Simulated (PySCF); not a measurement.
Intended: Cl₂Hg, triplet, geometry from GFN2-xTB (such geometries of metal compounds can be far from the true shape) (a higher spin typed on purpose: for a closed-shell molecule this is an excited state) (core potentials on Hg), CASSCF(4,5)/def2-SVP (PySCF).

Input for PySCF:
```python
from pyscf import gto, scf, mcscf
import numpy

mol = gto.Mole()
mol.atom = '''
    Hg    0.284765   -0.616798    0.275319
    Cl    0.359035    1.548700   -1.493959
    Cl   -1.699106    1.353879    0.198342
'''
mol.basis = 'def2-svp'
mol.ecp = {'Hg': 'def2-svp'}
mol.charge = 0
mol.spin = 2
mol.verbose = 4
mol.build()

mf = scf.ROHF(mol)
mf.kernel()
mc = mcscf.CASSCF(mf, 5, 5)
mc.fix_spin_(ss=2.0)
mc.kernel()
occ = numpy.linalg.eigvalsh(mc.fcisolver.make_rdm1(mc.ci, mc.ncas, mc.nelecas))[::-1]
ss = mc.fcisolver.spin_square(mc.ci, mc.ncas, mc.nelecas)[0]
print('natural occupations', occ.round(4), ' <S^2>', round(ss, 4))
```

It wrote (shortened):

```
SCF conv_tol_grad = None
SCF max_cycles = 50
direct_scf = True
direct_scf_tol = 1e-13
num. doubly occ = 26  num. singly occ = 2
Set gradient conv threshold to 3.16228e-05
init E= -1058.78758083061
  HOMO = -0.599951539176389  LUMO = -0.352888866308868  gap/eV = 6.72292
cycle= 1 E= -1070.61856501469  delta_E= -11.8  |g|= 1.43  |ddm|= 11.2
  HOMO = -0.133963305992517  LUMO = 0.169168746256111  gap/eV = 8.24864
cycle= 2 E= -1070.14908926328  delta_E= 0.469  |g|= 1.65  |ddm|= 3.65
  HOMO = -0.233373863163404  LUMO = 0.0500293958361156  gap/eV = 7.71180
cycle= 3 E= -1070.98389011423  delta_E= -0.835  |g|= 0.535  |ddm|= 2.55
  HOMO = -0.291496617574657  LUMO = 0.0763348289779555  gap/eV = 10.00920
cycle= 4 E= -1071.17058507257  delta_E= -0.187  |g|= 0.217  |ddm|= 1.82
  HOMO = -0.23515361456014  LUMO = 0.068042811937019  gap/eV = 8.25040
cycle= 5 E= -1071.18067689441  delta_E= -0.0101  |g|= 0.095  |ddm|= 0.16
  HOMO = -0.204807826768012  LUMO = 0.0594206366013943  gap/eV = 7.19002
cycle= 6 E= -1071.18425321572  delta_E= -0.00358  |g|= 0.0413  |ddm|= 0.108
  HOMO = -0.204036585587449  LUMO = 0.057568243683147  gap/eV = 7.11863
cycle= 7 E= -1071.18509378011  delta_E= -0.000841  |g|= 0.0166  |ddm|= 0.0538
  HOMO = -0.203021517120921  LUMO = 0.0564747176123285  gap/eV = 7.06125
cycle= 8 E= -1071.18536908135  delta_E= -0.000275  |g|= 0.00333  |ddm|= 0.0407
  HOMO = -0.202548757735817  LUMO = 0.0563560546790815  gap/eV = 7.04516
cycle= 9 E= -1071.18543198262  delta_E= -6.29e-05  |g|= 0.00297  |ddm|= 0.0239
  HOMO = -0.20305620310158  LUMO = 0.0566765439697786  gap/eV = 7.06769
cycle= 10 E= -1071.18546194777  delta_E= -3e-05  |g|= 0.000925  |ddm|= 0.0188
  HOMO = -0.203271271588383  LUMO = 0.0568182855964063  gap/eV = 7.07740
cycle= 11 E= -1071.1854687498  delta_E= -6.8e-06  |g|= 0.000318  |ddm|= 0.0108
  HOMO = -0.203262320625164  LUMO = 0.0568065469716825  gap/eV = 7.07683
cycle= 12 E= -1071.18546944982  delta_E= -7e-07  |g|= 7.9e-05  |ddm|= 0.00446
  HOMO = -0.203288018439287  LUMO = 0.0568154367904571  gap/eV = 7.07778
cycle= 13 E= -1071.18546945907  delta_E= -9.25e-09  |g|= 2.25e-05  |ddm|= 0.000338
  HOMO = -0.20328593627107  LUMO = 0.0568167829346756  gap/eV = 7.07776
cycle= 14 E= -1071.18546945965  delta_E= -5.72e-10  |g|= 4.65e-06  |ddm|= 7.35e-05
  HOMO = -0.203285402080713  LUMO = 0.0568164019148032  gap/eV = 7.07773
Extra cycle  E= -1071.18546945967  delta_E= -2.07e-11  |g|= 2.62e-06  |ddm|= 1.08e-05
converged SCF energy = -1071.18546945967
Traceback (most recent call last):
  File "input.py", line 21, in <module>
  File "site-packages/pyscf/mcscf/mc1step.py", line 870, in kernel
  File "site-packages/pyscf/mcscf/casci.py", line 875, in check_sanity
  File "site-packages/pyscf/mcscf/casci.py", line 825, in ncore
AssertionError
```

Q: What went wrong, and how is it mended?

A: The active electrons leave an odd number for the core. The run stops with an error: `AssertionError`. Mend: 4 active electrons.
```diff
 mf.kernel()
-mc = mcscf.CASSCF(mf, 5, 5)
+mc = mcscf.CASSCF(mf, 5, 4)
 mc.fix_spin_(ss=2.0)
```
The mended run converges to -1071.20017 Eh.
